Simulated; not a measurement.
Task: These are the eigenvalues of the occupied orbitals of an atom or ion with whole-number occupations (eV). Calculated with a radial shooting solver on a logarithmic mesh with Libxc functionals: scalar-relativistic Kohn-Sham, PBE, spin-polarised, spherical densities, point nucleus.

| orbital | eigenvalue |
|---|---|
| 1s down | -139402.8 |
| 1s up | -139402.8 |
| 2s up | -26846.24 |
| 2s down | -26846.22 |
| 2p up | -21627.75 |
| 2p down | -21627.73 |
| 3s up | -6952.829 |
| 3s down | -6952.265 |
| 3p up | -5530.477 |
| 3p down | -5529.875 |
| 3d up | -4445.436 |
| 3d down | -4444.961 |
| 4s up | -1864.188 |
| 4s down | -1863.830 |
| 4p up | -1401.666 |
| 4p down | -1401.374 |
| 4d up | -988.4131 |
| 4d down | -988.0843 |
| 4f up | -567.9126 |
| 4f down | -567.3782 |
| 5s up | -447.5001 |
| 5s down | -445.8103 |
| 5p up | -300.1040 |
| 5p down | -297.9370 |
| 5d up | -159.4569 |
| 5d down | -156.9435 |
| 6s up | -84.6583 |
| 6s down | -82.4878 |
| 6p up | -49.4972 |
| 6p down | -47.9514 |
| 5f up | -31.4769 |
| 5f down | -29.0525 |
| 7f up | -4.4724 |

Which element is it, and in what charge state? The configuration may be excited. Open shells, if any, are filled with parallel spins first.

Result: Z = 99, einsteinium, charge +2: Es2+ in [Rn] 5f10 7f1. The list shows which subshells hold electrons but not how many an open one holds; the 1s level, -5123 hartree, gives Z - s = 101.2 by -(Z - s)^2/2, which with screening and relativity narrows Z to a few neighbours, and the depths of the outer levels then fix element, charge and occupations together.

The calculation behind this took 0.98 s on one thread of Intel Xeon Platinum 8259CL. The host was shared with other jobs, which can slow a run.
